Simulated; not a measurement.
Results of a calculation; reference values are marked as such.
Po3+, configuration [Xe] 4f14 5d10 6s1 6p2 (not the ground configuration). Code: a radial shooting solver on a logarithmic mesh with Libxc functionals. Model: non-relativistic Kohn-Sham, SCAN, spin-polarised, spherical densities, point nucleus; open shells are filled with parallel spins first (spin-orbit coupling, left out, can overturn this in heavy ions); meta-GGA in the generalised Kohn-Sham scheme; relativity is left out, which matters for an element this heavy.

X-ray form factor f0, the Fourier transform of the density (f0(0) = 81):

sin(theta)/lambda (1/angstrom),f0 (electrons)
0.05,80.137
0.1,77.768
0.15,74.407
0.2,70.593
0.25,66.697
0.3,62.907
0.4,55.899
0.5,49.817
0.6,44.718
0.8,36.867
1,30.790
1.25,24.618
1.5,20.020
2,14.927

The calculation behind this needed 0.24 s of wall time on one thread (processor not recorded).
